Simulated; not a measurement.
Species: the selenium ion Se2+. Configuration: [Ar] 3d9.5 4s2 4p2 4d0.5 (fractional occupations, a model configuration).

Calculated with a radial shooting solver on a logarithmic mesh with Libxc functionals: Dirac Kohn-Sham, LDA (Slater exchange, Perdew-Wang correlation), spin-unpolarised, spherical densities, finite nucleus; open shells fill j = l - 1/2 first; Fermi nuclear charge, rms radius 4.14 fm.

Energy parts (hartree):
| part | energy |
|---|---|
| total | -2424.53395 |
| kinetic | 2481.96284 |
| electron-nucleus | -5823.01809 |
| Hartree | 1000.13485 |
| exchange-correlation | -83.61356 |

Orbitals (lengths in bohr, moments of r in powers of bohr; <r^-3> diverges for s and p1/2; r(90%) holds 90 % of the orbital's charge):
| orbital | occ. | eigenvalue (hartree) | r(90%) | <r^-3> | <r^2> |
|---|---|---|---|---|---|
| 1s1/2 | 2 | -459.7989 | 0.0789 | - | 0.002623 |
| 2s1/2 | 2 | -60.14938 | 0.303 | - | 0.04535 |
| 2p1/2 | 2 | -54.13718 | 0.276 | - | 0.03492 |
| 2p3/2 | 4 | -52.60565 | 0.281 | 1176 | 0.03638 |
| 3s1/2 | 2 | -8.94984 | 0.854 | - | 0.3776 |
| 3p1/2 | 2 | -6.89074 | 0.887 | - | 0.3940 |
| 3p3/2 | 4 | -6.67173 | 0.902 | 169.6 | 0.4081 |
| 3d3/2 | 4 | -3.10528 | 1.02 | 21.04 | 0.4699 |
| 3d5/2 | 5.5 | -3.07127 | 1.02 | 20.39 | 0.4760 |
| 4s1/2 | 2 | -1.49516 | 2.41 | - | 3.068 |
| 4p1/2 | 2 | -1.04055 | 2.82 | - | 4.103 |
| 4p3/2 | 0 | -1.01908 | 2.87 | 16.73 | 4.231 |
| 4d3/2 | 0.5 | -0.44389 | 4.52 | 0.9986 | 10.11 |
| 4d5/2 | 0 | -0.44232 | 4.53 | 0.9737 | 10.18 |

The highest occupied level is 4d3/2 at -12.079 eV. The configuration is held as typed, so some empty levels lie below it. The density falls to 0.001 e/bohr^3 at r = 3.79 bohr.

Time and hardware: the calculation behind this took 0.12 s of wall time on one thread (processor not recorded).
